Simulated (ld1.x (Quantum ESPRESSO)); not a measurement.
## Reading a pseudo-wave (Po (Z = 84))

Columns: radius, all-electron u(r) and pseudo u(r) of the 6s shell (level -16.91 eV) of polonium in the configuration [Xe] 4f14 5d10 6s2 6p4; PBE, scalar-relativistic, RRKJ scheme, ld1.x (Quantum ESPRESSO) 7.5.

| r (bohr) | all-electron | pseudo |
| --- | --- | --- |
| 0.098 | 0.1440 | -0.0294 |
| 0.195 | -0.0369 | -0.0585 |
| 0.292 | -0.2793 | -0.0875 |
| 0.390 | -0.0906 | -0.1167 |
| 0.488 | 0.2069 | -0.1462 |
| 0.585 | 0.3889 | -0.1762 |
| 0.682 | 0.4157 | -0.2084 |
| 0.780 | 0.3200 | -0.2450 |
| 0.878 | 0.1535 | -0.2883 |
| 0.975 | -0.0374 | -0.3405 |
| 1.072 | -0.2248 | -0.4042 |
| 1.170 | -0.3934 | -0.4803 |
| 1.268 | -0.5331 | -0.5648 |
| 1.365 | -0.6410 | -0.6483 |
| 1.463 | -0.7207 | -0.7213 |
| 1.560 | -0.7737 | -0.7737 |
| 1.658 | -0.8048 | -0.8048 |
| 1.755 | -0.8172 | -0.8172 |
| 1.852 | -0.8150 | -0.8150 |
| 1.950 | -0.8012 | -0.8012 |
| 2.047 | -0.7787 | -0.7787 |
| 2.145 | -0.7494 | -0.7494 |
| 2.242 | -0.7159 | -0.7159 |
| 2.340 | -0.6789 | -0.6789 |
| 2.438 | -0.6402 | -0.6402 |
| 2.535 | -0.6012 | -0.6012 |

How many radial nodes do the two functions have?

The all-electron 6s function has n − l − 1 = 5 (the table is too coarse to show those close to the nucleus); the pseudo-wave has 0, since the states of the same l below it are removed with the core.

At about which radius was the pseudo-wave matched?

1.60 bohr, where the columns begin to agree (steps of 0.10 bohr).

Is the pseudo-wave norm-conserving?

Yes: the RRKJ scheme keeps the norm inside the radius equal to the all-electron one, which fixes the energy derivative of the logarithmic derivative at the level.

Run time: the calculation behind this took 2.9 s on one thread (processor not recorded).
